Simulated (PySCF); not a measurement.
BAt⁻ from Hartree–Fock to correlated methods

State: ²Π (doublet), unpaired electrons π ↑. Set-up: basis B def2-SVPD, At def2-SVPD with ECP60; scalar-relativistic core potentials; PySCF 2.14. De refers to B + At⁻ in their high-spin ground configurations, without counterpoise correction. The functionals are run spin-unrestricted. A positive dipole points towards At; it is taken about the centre of mass and depends on that origin.

```json
{"Level": "UHF", "Re (Å)": "2.860", "ωe (cm⁻¹)": "148", "De (eV)": "n/a", "μ (D)": "3.53", "CPU s a point (SCF and correlation, without the integrals)": "0.18"}
{"Level": "UHF-MP2", "Re (Å)": "2.554", "ωe (cm⁻¹)": "269", "De (eV)": "n/a", "μ (D)": "n/a", "CPU s a point (SCF and correlation, without the integrals)": "0.3"}
{"Level": "UHF-SCS-MP2", "Re (Å)": "2.594", "ωe (cm⁻¹)": "248", "De (eV)": "n/a", "μ (D)": "n/a", "CPU s a point (SCF and correlation, without the integrals)": "n/a"}
{"Level": "UHF-CCSD", "Re (Å)": "2.615", "ωe (cm⁻¹)": "239", "De (eV)": "n/a", "μ (D)": "n/a", "CPU s a point (SCF and correlation, without the integrals)": "n/a"}
{"Level": "UHF-CCSD(T)", "Re (Å)": "2.587", "ωe (cm⁻¹)": "257", "De (eV)": "n/a", "μ (D)": "n/a", "CPU s a point (SCF and correlation, without the integrals)": "7.2"}
{"Level": "PBE", "Re (Å)": "2.501", "ωe (cm⁻¹)": "317", "De (eV)": "n/a", "μ (D)": "5.69", "CPU s a point (SCF and correlation, without the integrals)": "0.49"}
{"Level": "BP86", "Re (Å)": "2.521", "ωe (cm⁻¹)": "307", "De (eV)": "n/a", "μ (D)": "5.61", "CPU s a point (SCF and correlation, without the integrals)": "0.35"}
{"Level": "TPSS", "Re (Å)": "2.551", "ωe (cm⁻¹)": "290", "De (eV)": "n/a", "μ (D)": "5.47", "CPU s a point (SCF and correlation, without the integrals)": "0.67"}
{"Level": "r²SCAN", "Re (Å)": "2.522", "ωe (cm⁻¹)": "305", "De (eV)": "n/a", "μ (D)": "5.66", "CPU s a point (SCF and correlation, without the integrals)": "0.62"}
{"Level": "PBE0", "Re (Å)": "2.507", "ωe (cm⁻¹)": "310", "De (eV)": "n/a", "μ (D)": "5.58", "CPU s a point (SCF and correlation, without the integrals)": "0.89"}
{"Level": "BHandHLYP", "Re (Å)": "2.591", "ωe (cm⁻¹)": "258", "De (eV)": "n/a", "μ (D)": "5.02", "CPU s a point (SCF and correlation, without the integrals)": "0.43"}
{"Level": "ωB97X", "Re (Å)": "2.536", "ωe (cm⁻¹)": "280", "De (eV)": "n/a", "μ (D)": "5.45", "CPU s a point (SCF and correlation, without the integrals)": "0.72"}
```

Problem. What does a quarter of exact exchange do here, going from PBE to PBE0?

Solution. PBE0 less PBE: +0.6 pm in Re, -2.2 % in ωe. Exact exchange removes part of the self-interaction that spreads semilocal densities, and in most molecules shortens and stiffens the bond and lowers De; here Re and ωe go the other way.

Problem. What does the step from GGA to meta-GGA do here, going from PBE to r²SCAN?

Solution. r²SCAN less PBE: +2.1 pm in Re, -3.8 % in ωe. 

Problem. What does second-order correlation do here, going from UHF to UHF-MP2?

Solution. UHF-MP2 less UHF: -30.6 pm in Re, +81.8 % in ωe. Correlation nearly always deepens the well. The bond shortens, as in weak, metallic or heavy-atom bonds, where dispersion and the correlation of outer-core electrons pull the atoms together.

Correlated steps freeze 5 core orbitals. Spin–orbit coupling is left out, which matters for elements this heavy, above all for dissociation energies. The highest Kohn–Sham level is positive in this anion. Much of that is self-interaction error, but it also means that the finite basis helps to hold the extra electron. The state is the lowest determinant that a PBE0 search found; another state may lie lower at other levels.

The whole job (state search and all levels along the bond) took about 2.3 min on 1 thread of Intel Xeon 6975P-C (shared host), peak memory 0.73 GiB.
